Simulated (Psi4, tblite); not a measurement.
Intermolecular potential of ClF ··· C6H6 (SMILES FCl and c1ccccc1). Monomers: optimised at B3LYP-D3(BJ) (def2-TZVP), held rigid. Orientation: lowest of the rigid-body minima from ten starts at GFN2-xTB. Only R, the distance of the centres of mass, is varied, so the lowest point isn't the relaxed dimer. The table gives interaction energies.

```json
[
 {"R / Å": "2.72", "A": "5.08", "B": "38.26"},
 {"R / Å": "2.90", "A": "-5.10", "B": "15.58"},
 {"R / Å": "3.09", "A": "-8.95", "B": "3.15"},
 {"R / Å": "3.28", "A": "-9.71", "B": "-2.56"},
 {"R / Å": "3.47", "A": "-9.32", "B": "-4.72"},
 {"R / Å": "3.66", "A": "-8.50", "B": "-5.14"},
 {"R / Å": "4.00", "A": "-6.73", "B": "-4.37"},
 {"R / Å": "4.26", "A": "-5.42", "B": "-3.52"},
 {"R / Å": "4.74", "A": "-3.44", "B": "-2.26"},
 {"R / Å": "5.48", "A": "-1.61", "B": "-1.17"},
 {"R / Å": "6.50", "A": "-0.57", "B": "-0.54"},
 {"R / Å": "7.76", "A": "-0.16", "B": "-0.25"}
]
```

Energies in kJ/mol.

Question: Which curve belongs to which method? The methods are GFN2-xTB (tblite); SAPT0/jun-cc-pVDZ, frozen core (Psi4).

Answer: A is GFN2-xTB; B is SAPT0/jun-cc-pVDZ.
